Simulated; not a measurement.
Reactions of C2H6ClGaO, SMILES `C[O][Ga]([CH3])[Cl]`.

Isolated molecules relaxed with PBE0-D4/def2-TZVP; ΔE leaves out vibrations. CCSD(T)/CBS is the MP2 limit (def2-TZVPP, def2-QZVPP) plus CCSD(T) − MP2 in def2-TZVPP, frozen cores. This one scheme is used for every species. Functionals use def2-TZVPP. No spin–orbit coupling; open shells (•) take unrestricted orbitals. def2 core potentials past Kr. For Ga, I outer-core shells are correlated without core-valence functions, which leaves a few kJ/mol of doubt a bond. Scalar relativity is left out up to krypton. Each species was taken in one conformer, which may not be the lowest.

| reaction | B2PLYP (kJ/mol) | CCSD(T)/CBS(def2) (kJ/mol) |
| --- | --- | --- |
| `C[O][Ga]([CH3])[Cl]` → `[CH3][Ga][Cl]`• + `C[O]`• | 383 | 415 |
| `C[O][Ga]([CH3])[Cl]` + H₂O → `C[O][Ga]([OH])[Cl]` + CH₄ | -67 | -55 |
| `C[O][Ga]([CH3])[Cl]` + HCl → `C[O][Ga]([Cl])[Cl]` + CH₄ | -121 | -113 |
| `C[O][Ga]([CH3])[Cl]` + HI → `[CH3][Ga]([Cl])[I]` + CH₃OH | -76 | -80 |
| `C[O][Ga]([CH3])[Cl]` + NH₃ → `C[O][Ga]([NH2])[Cl]` + CH₄ | -49 | -46 |
| `C[O][Ga]([CH3])[Cl]` + `c1ccccc1` → `[CH3][Ga]([Cl])[c]1ccccc1` + CH₃OH | 60 | 50 |
| `C[O][Ga]([CH3])[Cl]` → `[CH3][GaH][Cl]` + `C=O` | 156 | 167 |

Largest T1 diagnostic: 0.019, for `C[O]`•.

Wall-clock times of runs on species here: PBE0-D4/def2-TZVP vibrational analysis (13 runs), 0.8 s to 4.1 min each. They ran on 2 to 4 threads of various AMD EPYC and Intel Xeon processors (where recorded). Some shared hosts; development build.
